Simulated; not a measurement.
Input file:

```yaml
crystal:
  periodic: [false, false, false]
  atoms:
    - { symbol: Si, position_ang: [-0.546033, -1.058916, 0.483226] }
    - { symbol: H, position_ang: [0.071434, -1.12683, -0.890908] }
    - { symbol: H, position_ang: [-1.960398, -0.545716, 0.334752] }
    - { symbol: H, position_ang: [0.219976, -0.138223, 1.388477] }
    - { symbol: "N", position_ang: [-0.372385, -2.667304, 1.166213] }
    - { symbol: H, position_ang: [-0.391502, 1.088, -1.706436] }
    - { symbol: O, position_ang: [-0.387932, 1.617406, -0.888108] }
    - { symbol: C, position_ang: [0.916374, 2.143352, -0.723584] }
    - { symbol: H, position_ang: [-0.610373, -2.778357, 2.156637] }
    - { symbol: H, position_ang: [-0.773691, -3.449742, 0.640378] }
    - { symbol: H, position_ang: [1.219186, 2.822106, -1.556508] }
    - { symbol: H, position_ang: [1.698962, 1.353646, -0.614689] }
    - { symbol: H, position_ang: [0.916383, 2.740678, 0.210752] }
basis:
  gaussian: { orbitals: def2-SVP }
hamiltonian:
  xc: pbe
neb:
  order_check: false
  images: 9
  f_tol: 0.03
  max_iterations: 60
  final_atoms:
    - { symbol: Si, position_ang: [-0.9128917, -0.47644242, 0.83711324] }
    - { symbol: H, position_ang: [-0.81954865, 1.01485179, -3.39957252] }
    - { symbol: H, position_ang: [-2.2172223, -0.86553189, 0.21905156] }
    - { symbol: H, position_ang: [-1.0541229, 0.3231336, 2.10553244] }
    - { symbol: "N", position_ang: [-0.0368762, -1.9006483, 1.2915124] }
    - { symbol: H, position_ang: [-0.7594751, 0.84441128, -2.64980938] }
    - { symbol: O, position_ang: [-0.21601689, 0.49588767, -0.36085506] }
    - { symbol: C, position_ang: [1.03419545, 1.13376882, -0.19421633] }
    - { symbol: H, position_ang: [0.69364734, -1.86660207, 2.00472365] }
    - { symbol: H, position_ang: [0.12741907, -2.66071801, 0.6279213] }
    - { symbol: H, position_ang: [1.30724308, 1.6363912, -1.14529267] }
    - { symbol: H, position_ang: [1.84660616, 0.41207502, 0.05693514] }
    - { symbol: H, position_ang: [1.00704365, 1.9095233, 0.60715822] }
  initial_path:
    images:
      - { positions_ang: [[-0.546033, -1.058916, 0.483226], [0.071434, -1.12683, -0.890908], [-1.960398, -0.545716, 0.334752], [0.219976, -0.138223, 1.388477], [-0.372385, -2.667304, 1.166213], [-0.391502, 1.088, -1.706436], [-0.387932, 1.617406, -0.888108], [0.916374, 2.143352, -0.723584], [-0.610373, -2.778357, 2.156637], [-0.773691, -3.449742, 0.640378], [1.219186, 2.822106, -1.556508], [1.698962, 1.353646, -0.614689], [0.916383, 2.740678, 0.210752]] }
      - { positions_ang: [[-0.61029227, -0.9472413, 0.48853913], [-0.0983184, -1.09123466, -0.97497094], [-2.03024791, -0.499957, 0.33792967], [0.07557397, -0.05208648, 1.44909632], [-0.32370027, -2.5352548, 1.10932012], [-0.34856104, 0.82638129, -1.6794415], [-0.2562328, 1.42691128, -0.86153297], [0.94280847, 2.07607429, -0.68439235], [-0.5035471, -2.68183159, 2.09409659], [-0.67005582, -3.32043657, 0.56804216], [1.0890405, 2.79629807, -1.43675635], [1.76653024, 1.41858585, -0.68763314], [0.96700344, 2.58389163, 0.27790526]] }
      - { positions_ang: [[-0.67455154, -0.8355666, 0.49385227], [-0.2680708, -1.05563933, -1.05903388], [-2.10009781, -0.454198, 0.34110735], [-0.06882806, 0.03405004, 1.50971563], [-0.27501554, -2.40320561, 1.05242723], [-0.30562009, 0.56476258, -1.65244701], [-0.1245336, 1.23641657, -0.83495794], [0.96924293, 2.00879657, -0.64520069], [-0.3967212, -2.58530618, 2.03155617], [-0.56642065, -3.19113114, 0.49570633], [0.958895, 2.77049015, -1.3170047], [1.83409847, 1.48352569, -0.76057729], [1.01762388, 2.42710525, 0.34505852]] }
      - { positions_ang: [[-0.73881081, -0.7238919, 0.4991654], [-0.43782321, -1.02004399, -1.14309682], [-2.16994772, -0.408439, 0.34428502], [-0.21323009, 0.12018656, 1.57033495], [-0.2263308, -2.27115641, 0.99553435], [-0.26267913, 0.30314388, -1.62545251], [0.0071656, 1.04592185, -0.8083829], [0.9956774, 1.94151886, -0.60600904], [-0.28989529, -2.48878077, 1.96901576], [-0.46278547, -3.06182571, 0.42337049], [0.8287495, 2.74468222, -1.19725305], [1.90166671, 1.54846554, -0.83352143], [1.06824433, 2.27031888, 0.41221178]] }
      - { positions_ang: [[-0.80307008, -0.6122172, 0.50447853], [-0.60757561, -0.98444865, -1.22715976], [-2.23979763, -0.36268, 0.3474627], [-0.35763212, 0.20632308, 1.63095426], [-0.17764607, -2.13910722, 0.93864147], [-0.21973817, 0.04152517, -1.59845802], [0.1388648, 0.85542714, -0.78180787], [1.02211186, 1.87424115, -0.56681738], [-0.18306939, -2.39225536, 1.90647534], [-0.35915029, -2.93252028, 0.35103465], [0.698604, 2.7188743, -1.0775014], [1.96923494, 1.61340538, -0.90646557], [1.11886477, 2.11353251, 0.47936504]] }
      - { positions_ang: [[-0.86732936, -0.5005425, 0.50979167], [-0.77732801, -0.94885332, -1.3112227], [-2.30964753, -0.31692101, 0.35064037], [-0.50203415, 0.2924596, 1.69157358], [-0.12896134, -2.00705802, 0.88174858], [-0.17679722, -0.22009354, -1.57146352], [0.270564, 0.66493242, -0.75523284], [1.04854633, 1.80696343, -0.52762573], [-0.07624349, -2.29572995, 1.84393493], [-0.25551511, -2.80321485, 0.27869882], [0.56845849, 2.69306637, -0.95774974], [2.03680318, 1.67834523, -0.97940972], [1.16948521, 1.95674613, 0.54651831]] }
      - { positions_ang: [[-0.87644182, -0.49572249, 0.57525598], [-0.78577214, -0.55611229, -1.72889266], [-2.29116249, -0.42664318, 0.32432261], [-0.6124519, 0.2985944, 1.77436535], [-0.11054431, -1.98577608, 0.96370135], [-0.29333279, -0.00719258, -1.78713269], [0.17324782, 0.63112347, -0.67635728], [1.04567615, 1.67232451, -0.46094385], [0.07773468, -2.20990437, 1.87609267], [-0.17892828, -2.77471548, 0.34854331], [0.71621541, 2.48173134, -0.99525833], [1.99876378, 1.42509118, -0.77214075], [1.1369969, 1.94730157, 0.55864629]] }
      - { positions_ang: [[-0.88555429, -0.49090247, 0.6407203], [-0.79421627, -0.16337127, -2.14656262], [-2.27267744, -0.53636536, 0.29800485], [-0.72286965, 0.3047292, 1.85715712], [-0.09212728, -1.96449413, 1.04565411], [-0.40986837, 0.20570839, -2.00280186], [0.07593164, 0.59731452, -0.59748173], [1.04280598, 1.53768559, -0.39426197], [0.23171284, -2.1240788, 1.90825042], [-0.10234144, -2.74621611, 0.41838781], [0.86397233, 2.2703963, -1.03276692], [1.96072437, 1.17183714, -0.56487177], [1.10450858, 1.937857, 0.57077427]] }
      - { positions_ang: [[-0.89466676, -0.48608245, 0.70618461], [-0.80266039, 0.22936975, -2.56423259], [-2.25419239, -0.64608753, 0.27168708], [-0.8332874, 0.310864, 1.9399489], [-0.07371026, -1.94321219, 1.12760687], [-0.52640395, 0.41860935, -2.21847104], [-0.02138454, 0.56350557, -0.51860617], [1.0399358, 1.40304667, -0.32758009], [0.38569101, -2.03825322, 1.94040816], [-0.0257546, -2.71771674, 0.48823231], [1.01172924, 2.05906127, -1.0702755], [1.92268497, 0.9185831, -0.3576028], [1.07202027, 1.92841243, 0.58290225]] }
      - { positions_ang: [[-0.90377923, -0.48126243, 0.77164893], [-0.81110452, 0.62211077, -2.98190255], [-2.23570735, -0.75580971, 0.24536932], [-0.94370515, 0.3169988, 2.02274067], [-0.05529323, -1.92193024, 1.20955963], [-0.64293952, 0.63151031, -2.43414021], [-0.11870072, 0.52969662, -0.43973061], [1.03706563, 1.26840775, -0.26089821], [0.53966917, -1.95242765, 1.97256591], [0.05083223, -2.68921738, 0.5580768], [1.15948616, 1.84772623, -1.10778409], [1.88464556, 0.66532906, -0.15033383], [1.03953196, 1.91896787, 0.59503023]] }
      - { positions_ang: [[-0.9128917, -0.47644242, 0.83711324], [-0.81954865, 1.01485179, -3.39957252], [-2.2172223, -0.86553189, 0.21905156], [-1.0541229, 0.3231336, 2.10553244], [-0.0368762, -1.9006483, 1.2915124], [-0.7594751, 0.84441128, -2.64980938], [-0.21601689, 0.49588767, -0.36085506], [1.03419545, 1.13376882, -0.19421633], [0.69364734, -1.86660207, 2.00472365], [0.12741907, -2.66071801, 0.6279213], [1.30724308, 1.6363912, -1.14529267], [1.84660616, 0.41207502, 0.05693514], [1.00704365, 1.9095233, 0.60715822]] }
```

Launched with:

```bash
$ dft run input.yaml --threads 2 --pin off --max-ram 3072MiB --backend cpu --events-out ev --progress --plain --runs-dir out
```

Hardware: 2 threads of Arm Neoverse V1, with other jobs on the host.

Q: Roughly how long does this run take, and how much memory?

A: 11 min, with a peak of 0.14 GiB, for 41 band iterations.
